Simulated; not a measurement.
The lead ion Pb63+, configuration [Ar] 4p1 (not the ground configuration). Method: scalar-relativistic Kohn-Sham, exchange-only PBE, spin-unpolarised, spherical densities, finite nucleus; Fermi nuclear charge, rms radius 5.5012 fm; computed with a radial shooting solver on a logarithmic mesh with Libxc functionals.

Unscreened Slater integrals over Kohn-Sham orbitals (hartree). Empty in this configuration: 3d.

integral,value
"F0(4p,4p)",2.8359
"F2(4p,4p)",1.4556
"F0(4p,3p)",3.4949
"F2(4p,3p)",1.1617
"G0(4p,3p)",0.31851
"G2(4p,3p)",0.38096
"F0(4p,3s)",3.4837
"G1(4p,3s)",0.33094
"F0(4p,2p)",4.0889
"F2(4p,2p)",0.65990
"G0(4p,2p)",0.22724
"G2(4p,2p)",0.27644
"F0(4p,3d)",3.5705
"F2(4p,3d)",1.0812
"G1(4p,3d)",0.34365
"G3(4p,3d)",0.35439
"F0(3p,3p)",5.5080
"F2(3p,3p)",2.7460
"F0(3p,3s)",5.4806
"G1(3p,3s)",3.5582
"F0(3p,2p)",7.2963
"F2(3p,2p)",1.8847
"G0(3p,2p)",0.75915
"G2(3p,2p)",0.84020
"F0(3p,3d)",5.7718
"F2(3p,3d)",2.7635
"G1(3p,3d)",2.8989
"G3(3p,3d)",1.9577
"F0(3s,3s)",5.4672
"F0(3s,2p)",7.1445
"G1(3s,2p)",0.75298
"F0(3s,3d)",5.7517
"G2(3s,3d)",2.2884
"F0(2p,2p)",14.980
"F2(2p,2p)",7.0675
"F0(2p,3d)",7.8644
"F2(2p,3d)",2.4317
"G1(2p,3d)",2.3150
"G3(2p,3d)",1.3349
"F0(3d,3d)",6.2385
"F2(3d,3d)",3.2381
"F4(3d,3d)",2.0982

Derived for the open shells (J is the average intra-shell exchange parameter used in DFT+U). 4p: J = F2/5 = 0.2911 hartree.

Time and hardware: the calculation behind this took 0.07 s (wall time) on one thread (processor not recorded).
